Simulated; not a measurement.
Results of a calculation; reference values are marked as such.
Ts11+, configuration [Hg] 5f14 6p5 6d7 (not the ground configuration).

Code: a radial shooting solver on a logarithmic mesh with Libxc functionals. Model: scalar-relativistic Kohn-Sham, PBEsol, spin-polarised, spherical densities, finite nucleus; open shells are filled with parallel spins first (spin-orbit coupling, left out, can overturn this in heavy ions); Fermi nuclear charge, rms radius 6.13 fm (estimated from 0.836 A^(1/3) + 0.57 fm).

Energy parts (eV):
total: -1437907.91
kinetic: 1987167.56
electron-nucleus: -3889659.70
Hartree: 484333.93
exchange-correlation: -19749.70

Orbitals (lengths in bohr, moments of r in powers of bohr; <r^-3> diverges for s and p1/2):
orbital	occ.	eigenvalue (eV)	<r>	<r^2>	<r^-3>	<r^4>
1s up	1	-217377.6	0.008969	0.0001193	-	4.636e-08
1s down	1	-217377.4	0.008969	0.0001193	-	4.636e-08
2s up	1	-45427.97	0.03775	0.001724	-	5.451e-06
2s down	1	-45427.67	0.03775	0.001724	-	5.451e-06
2p up	3	-32986.63	0.03921	0.001900	144400	7.367e-06
2p down	3	-32986.31	0.03921	0.001900	144400	7.367e-06
3s up	1	-12441.14	0.09924	0.01135	-	0.0001968
3s down	1	-12440.94	0.09924	0.01135	-	0.0001968
3p up	3	-9143.704	0.1105	0.01423	38780	0.0003176
3p down	3	-9143.509	0.1105	0.01423	38780	0.0003176
3d up	5	-7328.915	0.1026	0.01228	3164	0.0002612
3d down	5	-7328.657	0.1026	0.01228	3164	0.0002612
4s up	1	-3763.415	0.2116	0.05060	-	0.003648
4s down	1	-3763.097	0.2116	0.05060	-	0.003648
4p up	3	-2698.689	0.2416	0.06630	11490	0.006335
4p down	3	-2698.394	0.2416	0.06629	11490	0.006333
4d up	5	-2009.952	0.2499	0.07172	889.1	0.007740
4d down	5	-2009.619	0.2499	0.07171	889.1	0.007739
4f up	7	-1395.066	0.2360	0.06405	208.6	0.006826
4f down	7	-1394.748	0.2360	0.06404	208.7	0.006824
5s up	1	-1150.235	0.4138	0.1916	-	0.05069
5s down	1	-1149.590	0.4139	0.1916	-	0.05069
5p up	3	-790.7215	0.4848	0.2636	3412	0.09707
5p down	3	-790.1311	0.4847	0.2635	3411	0.09695
5d up	5	-534.7262	0.5428	0.3331	237.7	0.1603
5d down	5	-534.0702	0.5423	0.3324	237.9	0.1594
5f up	7	-303.6102	0.6200	0.4422	43.75	0.3073
5f down	7	-302.6110	0.6179	0.4389	44.00	0.3019
6s up	1	-367.7156	0.8133	0.7344	-	0.7377
6s down	1	-365.5546	0.8104	0.7293	-	0.7276
6p up	3	-261.0274	0.9908	1.090	834.4	1.631
6p down	2	-257.7315	0.9881	1.085	845.3	1.620
6d up	5	-181.6343	1.199	1.600	49.49	3.567
6d down	2	-178.0104	1.201	1.608	49.47	3.621

The highest occupied level is 6d down at -178.01 eV. The spin density at the nucleus is -367.0 e/bohr^3 (1s -28.8, 2s -20.9, 3s 21.7, 4s 19.0, 5s 0.0, 6s -358.1). The density falls to 0.001 e/bohr^3 at r = 2.54 bohr. Spin moment in Bohr magnetons: 4. The electron density at the nucleus is 6.507e+07 e/bohr^3 (large components only).

Time and hardware: the calculation behind this took 0.49 s of wall time on one thread (processor not recorded).
